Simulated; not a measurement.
The cluster B13 (the lowest doublet isomer of a short search). The state is a doublet with charge 0. Geometry PBE-D4/def2-SVP, basis def2-TZVP.

Cartesian coordinates in Å:
```
B -1.5316 2.0895 -0.3658
B 0.3484 -1.2145 -2.3409
B -0.5589 0.0123 -2.6011
B -0.0409 -0.2480 -1.0285
B -1.2164 2.0872 1.1558
B 1.5433 -2.0478 0.5083
B 1.0030 -1.7193 -0.9477
B -1.1029 1.1173 -1.5461
B 0.5586 -0.6253 0.5614
B 0.5475 -0.0819 2.3662
B -0.3717 1.1549 2.1041
B -0.5197 0.8286 0.2510
B 1.3412 -1.3530 1.8834
```

```tsv
run	HOMO (eV)	LUMO (eV)
A	-5.79	-4.08
B	-7.17	-0.85
C	-5.29	-4.67
D	-5.12	-4.77
E	-7.45	-2.18
```

The structure comes from a short search, and lower isomers may exist.

HOMO and LUMO are taken over both spins.

**Question.** The runs used HF, PBE, PBE0, r2SCAN, ωB97X-V. Estimate which is which.

**Answer.** A PBE0 (25 % exact exchange); B HF (100 % exact exchange); C r2SCAN (0 % exact exchange); D PBE (0 % exact exchange); E ωB97X-V (range-separated). Exact exchange lowers occupied and raises empty levels; among semilocal functionals meta-GGAs tend to open the gap a little, and such runs are hard to tell apart. The gap grows from 0.34 eV (PBE) to 6.33 eV (HF). At HF/def2-TZVP the charge 0 doublet is spin-contaminated (final ⟨S²⟩ up to 0.88, 0.75 for a pure state).

Run times: 5 timed runs behind this (inputs of 13 atoms) needed 20 s to 3.9 min of wall time each (median 53 s), on 4 threads of Arm Neoverse V1. Among them: PBE-D4/def2-TZVP single point, 20 s; wB97X-V/def2-TZVP single point, 3.9 min. Each time covers all that its run computed. The hosts were shared, so the times are rough. The program was a development build.
